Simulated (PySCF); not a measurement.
Predicted microwave data (PBE0-D3(BJ)/def2-SVP geometry optimisation, gas phase (PySCF 2.14.0)) for one isomer of C4H8FNSi2:

```
Rotational constants : A = 2404, B = 1106, C = 890.6 MHz
Dipole components    : |μa| = 4.17 D, |μb| = 0.28 D, |μc| = 2.38 D
Inertial defect      : -99.58 u·Å²
κ                    : -0.71
```

Question: Which structure is it? (One computed conformer of each.)
A. `[CH:1]#[C:2][Si@@H:3]1[CH2:4][C@@H:5]([F:6])[SiH2:7][NH:8]1` with C2–Si3–C4–C5 -87°, Si3–C4–C5–F6 -164°, C4–C5–Si7–N8 31°, C5–Si7–N8–Si3 -9°
B. `[N:1]#[C:2][C@@H:3]1[CH2:4][SiH2:5][SiH2:6][C@H:7]1[F:8]` with C2–C3–C4–Si5 -70°, C3–C4–Si5–Si6 -26°, C4–Si5–Si6–C7 -1°, Si5–Si6–C7–F8 -88°
C. `[N:1]#[C:2][Si@@H:3]1[SiH2:4][CH2:5][CH2:6][C@H:7]1[F:8]` with C2–Si3–Si4–C5 -108°, Si3–Si4–C5–C6 25°, Si4–C5–C6–C7 -52°, C5–C6–C7–F8 -61°
D. `[N:1]#[C:2][C@@H:3]1[SiH2:4][SiH2:5][CH2:6][C@@H:7]1[F:8]` with C2–C3–Si4–Si5 -155°, C3–Si4–Si5–C6 2°, Si4–Si5–C6–C7 26°, Si5–C6–C7–F8 62°

Answer: D. It is N#C[C@@H]1[SiH2][SiH2]C[C@@H]1F, an asymmetric top, point group C1. The candidates at the same level (rigid rotor, commonest isotopes):

```csv
SMILES,A (MHz),B (MHz),C (MHz),μa (D),μb (D),μc (D),Δ (u·Å²),point group,rotor
N#C[Si@@H]1[SiH2]CC[C@H]1F,1815,1152,915.5,2.95,0.55,0.00,-165.13,C1,asymmetric top
C#C[Si@@H]1C[C@@H](F)[SiH2]N1,2303,957.9,816.7,1.95,1.01,0.34,-128.18,C1,asymmetric top
N#C[C@@H]1[SiH2][SiH2]C[C@@H]1F,2404,1106,890.6,4.17,0.28,2.38,-99.58,C1,asymmetric top
N#C[C@@H]1C[SiH2][SiH2][C@H]1F,1579,1352,1117,1.70,0.24,1.42,-241.38,C1,asymmetric top
```

`C#C[Si@@H]1C[C@@H](F)[SiH2]N1` has B 13 % too low; `N#C[C@@H]1C[SiH2][SiH2][C@H]1F` has A 34 % too low; `N#C[Si@@H]1[SiH2]CC[C@H]1F` has A 25 % too low. No structure here is proved a minimum.

Timing: 4 timed runs behind this (PBE0-D3(BJ)/def2-SVP geometry optimisation; inputs of 16 atoms) took 58 to 74 s of wall time each, on one thread of Intel Xeon 6975P-C (where recorded). Some hosts were shared with other jobs, which can slow a run.
